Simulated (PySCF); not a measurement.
Unrelated species, one level of theory. Method used: PySCF, TDDFT B3LYP/def2-SVPD, vertical, gas phase, core orbitals frozen in the response. Geometries: GFN2-xTB; one conformer of each isolated species. Triplets are in the Tamm–Dancoff approximation. 'Strongest' means the level of largest summed f among the lowest 8 singlets; it needn't be the same kind of state in each.

Question: Rank by computed lowest singlet excitation energy, lowest first.
A. `ClC([C@@H]1C[C@H]1C(=O)Cl)=O`
B. `C=C(C(=O)O)C(Cl)(Cl)Cl`
C. `Cc1pccnc1C#N`
D. `CN(C)[SiH2]S`

Answer: C (3.83 eV), B (4.52 eV), A (4.90 eV), D (5.33 eV).

| SMILES | S1 (eV) | T1 (eV) | HOMO (eV) | gap (eV) | LUMO (eV) | strongest (eV) | S1 mainly |
| --- | --- | --- | --- | --- | --- | --- | --- |
| Cc1pccnc1C#N | 3.83 | 3.27 | -7.85 | 4.99 | -2.86 | 5.84 | H→L (98%) |
| C=C(C(=O)O)C(Cl)(Cl)Cl | 4.52 | 3.89 | -8.16 | 5.79 | -2.37 | 5.47 | H→L (94%) |
| O=C(Cl)[C@@H]1C[C@H]1C(=O)Cl | 4.90 | 4.43 | -8.66 | 6.28 | -2.39 | 6.53 | H→L (81%) |
| CN(C)[SiH2]S | 5.33 | 5.18 | -6.35 | 6.31 | -0.04 | 6.34 | H→L (73%) |

H and L stand for HOMO and LUMO.

Time and hardware: 4 timed runs behind this (TDDFT B3LYP/def2-SVPD; inputs of 12 to 14 atoms) took 53 to 90 s of wall time each, on one thread of various Arm Neoverse and Intel Xeon processors (where recorded). Some hosts were shared with other jobs, which can slow a run.
